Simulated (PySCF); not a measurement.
Geometries of 2 isomers of C3H3NSe, from PBE0-D3(BJ)/def2-SVP geometry optimisation, gas phase (PySCF). One conformer each, no zero-point energy, no frequencies.

Problem. Which is lower in electronic energy at this level?
A.
```xyz
8
angstrom
C     -0.556   -0.795   -0.143
C     -1.062    0.453    0.085
Se     0.318    1.672    0.272
C      1.426    0.186   -0.010
N      0.803   -0.929   -0.193
H     -1.178   -1.681   -0.286
H     -2.110    0.742    0.155
H      2.515    0.285   -0.013
```
B.
```xyz
8
angstrom
C     -0.416   -0.594   -0.132
C      0.981   -0.527    0.170
N      1.540    0.638    0.360
Se     0.287    1.925    0.171
C     -0.995    0.644   -0.180
H     -0.955   -1.527   -0.303
H      1.616   -1.418    0.252
H     -2.039    0.878   -0.388
```

Solution. A. That is `c1c[se]cn1`, 4.9 kcal/mol below the other.

```tsv
SMILES	atoms numbered as above	E (Eh)	relative (kcal/mol)	relative (kJ/mol)	dipole (D)
c1c[se]cn1	[cH:1]1[cH:2][se:3][cH:4][n:5]1	-2571.51150	0.0	0.0	1.60
c1cn[se]c1	[cH:1]1[cH:2][n:3][se:4][cH:5]1	-2571.50362	4.9	20.7	2.31
```

Timing: of two timed runs behind this (PBE0-D3(BJ)/def2-SVP geometry optimisation; inputs of 8 atoms), the shorter took 47 s of wall time and the longer 51 s, on one thread of Arm Neoverse N1 (where recorded). Some hosts were shared, so the times are rough.
